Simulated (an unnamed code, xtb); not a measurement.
PBE against PBE0 for neopentasilane (SMILES [SiH3][Si]([SiH3])([SiH3])[SiH3]), multiplicity 1. Each level is taken at its own relaxed geometries (xtb for GFN2-xTB; the unnamed code for the rest; where no basis is named, def2-TZVP; DFT functionals carry a dispersion term only where D3 is named).

The structure compared is the lowest at PBE0 among those that both levels reach and that pass the checks made (modes over 15 cm⁻¹, clear bonding, no singlet with degenerate open orbitals and, where defined, T1 under 0.022 for singlets or 0.03 for open shells and <S²> within 0.1 of the pure value). Its geometry at PBE:

```xyz
17

Si    -0.3950    -0.8781    -2.1438
Si    -0.0008    -0.0006     0.0011
Si    -0.0215     2.3480    -0.0970
Si    -1.6802    -0.7355     1.4728
Si     2.0963    -0.7349     0.7689
H     -1.7263    -0.4256    -2.6582
H     -0.3837    -2.3748    -2.1060
H      0.6640    -0.4190    -3.0975
H     -1.3473     2.8383    -0.5907
H      1.0438     2.8420    -1.0259
H      0.2245     2.9295     1.2606
H     -3.0256    -0.2827     0.9967
H     -1.6846    -2.2303     1.5581
H     -1.4507    -0.1819     2.8448
H      2.1328    -2.2301     0.8378
H      3.1799    -0.2753    -0.1564
H      2.3748    -0.1892     2.1351
```
Charge 0, spin multiplicity 1.

```csv
quantity,GFN2-xTB,PBE,PBE0
C3v saddle (one SiH3 group eclipsed) above the Td minimum (kcal/mol),0.2,0.7,___
mean Si–H bond (Å),1.465,1.497,___
mean Si–Si bond (Å),2.344,2.351,___
highest mode (cm⁻¹),2243,2164,___
harmonic zero-point energy (kcal/mol),59.92,61.24,___
```

Estimate the withheld PBE0 values from the levels shown.


- C3v saddle (one SiH3 group eclipsed) above the Td minimum (kcal/mol), PBE0: 0.7
- mean Si–H bond (Å), PBE0: 1.488
- mean Si–Si bond (Å), PBE0: 2.341
- highest mode (cm⁻¹), PBE0: 2225
- harmonic zero-point energy (kcal/mol), PBE0: 63.20

PBE − PBE0: C3v saddle (one SiH3 group eclipsed) above the Td minimum (kcal/mol) 0.0; mean Si–H bond (Å) +0.009; mean Si–Si bond (Å) +0.010; highest mode (cm⁻¹) -61; harmonic zero-point energy (kcal/mol) -1.96.

Energy differences are electronic, without zero-point terms. The ab initio and DFT runs are restricted. Only some starts were tried; other isomers or loose complexes may lie lower. Modes are matched by rank, not by symmetry. 

PBE0 is itself an approximate functional, so these are differences between two approximations. Differences are taken before rounding.
Bonds are judged by distance (1.2 times the sum of covalent radii, 1.32 for bridging hydrogen, 1.5 where pieces are held stiffly; atoms across a flat four-ring of two O, N, S or halogen bridges, and doubly bridged s-block atoms, are not joined).
